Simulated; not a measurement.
TlCo₂: relaxation

The command:

```bash
dft run input.yaml --threads 2 --pin off --max-ram 2560MiB --backend cpu --events-out ev --progress --plain --runs-dir out
```

The input file (plane waves):

```yaml
crystal:
  lattice:
    - [0.0, 3.785676, 3.785676]
    - [3.785676, 0.0, 3.785676]
    - [3.785676, 3.785676, 0.0]
  atoms:
    - { symbol: Co, position: [0.625, 0.625, 0.625] }
    - { symbol: Co, position: [0.125, 0.625, 0.625] }
    - { symbol: Co, position: [0.625, 0.625, 0.125] }
    - { symbol: Co, position: [0.625, 0.125, 0.625] }
    - { symbol: Tl, position: [0.0, 0.0, 0.0] }
    - { symbol: Tl, position: [0.25, 0.25, 0.25] }
  symmetry: { tolerance: 0.0003 }
kpoints:
  mp_grid: { grid: [6, 6, 6], shift: [0, 0, 0] }
magnetization:
  noncollinear: true
  spin_orbit: true
scf:
  occupations: { method: fermi_dirac }
  lower_state_search: "off"
hamiltonian:
  pseudopotentials: { kind: paw_fr }
  xc: pbe
basis:
  ecutwfc: 420
  fft_grid_basis: typed
relax:
  max_steps: 80
  cell: { p_target: 0.0 }
  f_tol: 0.03
output:
  forces: true
  stress: true
  eigenvalues: true
  bader: true
  populations: true
  elf: true
  write_potential: true
  volumetric_format: npy
  dos:
    e_range: [-12, 8]
    de: 0.05
    projected: { site_lists: { Co: [Co], Tl: [Tl] } }
    method: { smearing: { sigma: 0.1, scheme: gaussian } }
  write_density: true
checkpoint:
  read: saved_state
```

The saved state is a converged single point of the same cell.

Steps (the last is an SCF on plane waves selected anew at the relaxed cell):

| step | ΔF (meV/atom) | max force (eV/Å) | P (GPa) | volume (Å³) | SCF iterations | step was |
| --- | --- | --- | --- | --- | --- | --- |
| 1 | 0.0 | 0.000 | -16.30 | 108.51 | 8 | accepted |
| 2 | -205.4 | 0.000 | -7.99 | 93.40 | 9 | accepted |
| 3 | -218.5 | 0.000 | 8.02 | 82.43 | 9 | accepted |
| 4 | -235.0 | 0.000 | -1.10 | 87.58 | 9 | accepted |
| 5 | -235.5 | 0.000 | -0.01 | 86.86 | 7 | accepted |
| 6 | -233.5 | 0.000 | -0.03 | 86.86 | 9 | new basis |

Before:

It takes space group Fd-3m (No. 227, cubic). The conventional cell has a = 7.571 Å, b = 7.571 Å, c = 7.571 Å, α = 90.00°, β = 90.00°, γ = 90.00°. Co on site c has 6 Co at 2.68 Å as nearest neighbours. Tl on site b is surrounded by 12 Co at 3.14 Å and 4 Tl at 3.28 Å.

After:

It takes space group Fd-3m (No. 227, cubic). Conventional cell: a = 7.030 Å, b = 7.030 Å, c = 7.030 Å, α = 90.00°, β = 90.00°, γ = 90.00°. Co on site c is surrounded by 6 Co at 2.49 Å. Tl on site b is surrounded by 12 Co at 2.91 Å and 4 Tl at 3.04 Å.

```
CELL_PARAMETERS angstrom
0.00000 3.51498 3.51498
3.51498 0.00000 3.51498
3.51498 3.51498 0.00000
ATOMIC_POSITIONS crystal
Co 0.62500 0.62500 0.62500
Co 0.12500 0.62500 0.62500
Co 0.62500 0.62500 0.12500
Co 0.62500 0.12500 0.62500
Tl 0.00000 0.00000 0.00000
Tl 0.25000 0.25000 0.25000
```

```
Free energy lowered by                                                                 : 233.5 meV/atom
Volume change                                                                          : -19.95 %
Final pressure                                                                         : -0.03 GPa
SCF cycles on the path                                                                 : 6
Formation energy (elements under the same functional, gases as molecules, uncorrected) : 0.636 eV/atom
Gap on the mesh                                                                        : none (metal)
```

Caveats: no spin polarisation, so a magnetic state may lie lower.

Time: 120 s of wall time on 2 CPU thread(s) of a shared host, from a saved density.
